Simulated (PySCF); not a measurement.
# Input and output

[Ra(NH3)2]2+ (singlet). PySCF 2.14.0, RKS CAM-B3LYP, Ra CRENBL with ECP78, N def2-SVP, H def2-SVP; non-relativistic Hamiltonian with scalar-relativistic core potentials where named; density fitting; no spin-orbit coupling. Purpose: level CAM-B3LYP.

```python
mol = gto.M(atom='''
Ra    -0.19669    -1.50996    -0.00023
N      0.03200     0.22280     2.30830
H      0.86660     0.82428     2.33500
H     -0.74228     0.88793     2.43851
H      0.06991    -0.27269     3.21019
N      0.02732     0.22269    -2.30820
H      0.88838     0.10601    -2.86053
H     -0.71771     0.10196    -3.00824
H      0.00725     1.23331    -2.11479''',
    basis={'Ra': 'CRENBL', 'N': 'def2-SVP', 'H': 'def2-SVP'},
    ecp={'Ra': 'CRENBL'},
    charge=2, spin=0)
mf = dft.RKS(mol, xc='CAMB3LYP')
mf.grids.atom_grid = (75, 302)
mf = mf.density_fit()  # fitting sets: Ra AutoAux, N def2-universal-JKFIT, H def2-universal-JKFIT
mf.conv_tol = 1e-08; mf.max_cycle = 55
mf.kernel(dm0)  # dm0: converged density of the relaxed state
mf.nuc_grad_method().kernel()
```

Run from Python with OMP_NUM_THREADS=2; the lines above give its settings. Where DIIS fails, smearing, a level shift and second-order steps follow.
It took 5.6 s on 2 threads of Intel(R) Xeon(R) Platinum 8375C CPU @ 2.90GHz (Ice Lake), with other jobs on the host, from an already converged density.

(1) Where do the frontier levels lie, over both spins?

(2) What are the Mulliken charges and spins?

(3) What forces act on the atoms (eV/Å)?

The geometry was relaxed with B3LYP (Ra CRENBL with ECP78, N def2-SVP, H def2-SVP).

Results:

(1) HOMO -19.03 eV, LUMO -8.87 eV. 

(2) 
```csv
atom,charge (e),spin (e)
Ra1,1.654,0.000
N2,-0.368,0.000
H3,0.180,0.000
H4,0.180,0.000
H5,0.182,0.000
N6,-0.369,0.000
H7,0.181,0.000
H8,0.181,0.000
H9,0.180,0.000
```

(3) 
```
Ra   0.01  0.06  0.00
N    0.00  0.01  0.04
H   -0.04 -0.04 -0.01
H    0.03 -0.03 -0.01
H    0.00  0.03 -0.06
N    0.01  0.03 -0.04
H   -0.05  0.00  0.04
H    0.04  0.00  0.04
H    0.00 -0.06  0.00
```
Forces carry noise of the integration grid, about 0.01 to 0.03 eV/Å.
